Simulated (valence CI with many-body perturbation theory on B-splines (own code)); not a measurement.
Es LXVI: fill in the table

Computed by configuration interaction combined with many-body perturbation theory (CI+MBPT): six valence electrons over a frozen Dirac-Fock core [Ar] 3d10, radial functions for each j: 9 s, 9 p, 8 d, 6 f, 3 g, 1 h, with the one-electron correlation potential Σ1 (screened to all orders), the two-electron term Σ2, the three-electron term Σ3, Breit, model QED; selected single and double excitations, second order for the rest, scaled by the run's own slope (own B-spline code, finite nucleus).

The last digits are not significant, and no measured levels were compared; by estimate large intervals hold to a few tenths of a per cent, small ones and those within an open d or f shell to about a per cent. Among the levels kept, up to 680 cm⁻¹ of a level comes from second order outside the variational space, and about a tenth of that is noise between levels of different J, which matters for small intervals.

```
                         Level  E (eV)
    (4s^2 4p1/2^2 4p3/2^2) J=2    0.00
    (4s^2 4p1/2^2 4p3/2^2) J=0   13.52
(4s^2 4p1/2^2 4p3/2 4d3/2) J=2  246.59
(4s^2 4p1/2^2 4p3/2 4d3/2) J=0       ?
(4s^2 4p1/2^2 4p3/2 4d3/2) J=1  252.57
(4s^2 4p1/2^2 4p3/2 4d3/2) J=3  252.94
(4s^2 4p1/2^2 4p3/2 4d5/2) J=4       ?
(4s^2 4p1/2^2 4p3/2 4d5/2) J=2       ?
(4s^2 4p1/2^2 4p3/2 4d5/2) J=3  361.85
(4s^2 4p1/2^2 4p3/2 4d5/2) J=1  368.01
      (4s^2 4p1/2 4p3/2^3) J=1  457.35
      (4s^2 4p1/2 4p3/2^3) J=2  463.56
    (4s^2 4p1/2^2 4d3/2^2) J=2  498.13
    (4s^2 4p1/2^2 4d3/2^2) J=0       ?
(4s^2 4p1/2^2 4d3/2 4d5/2) J=3  596.06
(4s^2 4p1/2^2 4d3/2 4d5/2) J=4       ?
(4s^2 4p1/2^2 4d3/2 4d5/2) J=2  602.39
(4s^2 4p1/2^2 4d3/2 4d5/2) J=1  606.58
(4s^2 4p1/2^2 4p3/2 4f5/2) J=3       ?
(4s^2 4p1/2^2 4p3/2 4f5/2) J=2  628.14
```

Levels are named by their leading jj configuration (3d3/2^4 stands for four electrons in 3d with j = 3/2), which in mixed levels can hold well under half, so a name can repeat and another be missing.

(1) The levels stand in rising order. What does the calculation give for the missing energies?

Answers

(1) (4s^2 4p1/2^2 4p3/2 4d3/2) J=0 251.22; (4s^2 4p1/2^2 4p3/2 4d5/2) J=4 339.87; (4s^2 4p1/2^2 4p3/2 4d5/2) J=2 346.87; (4s^2 4p1/2^2 4d3/2^2) J=0 512.47; (4s^2 4p1/2^2 4d3/2 4d5/2) J=4 599.46; (4s^2 4p1/2^2 4p3/2 4f5/2) J=3 623.02.

The run behind this took 13 min of wall time on one thread of Intel Xeon at 2.3 GHz. The host was shared with other jobs, which can slow a run.
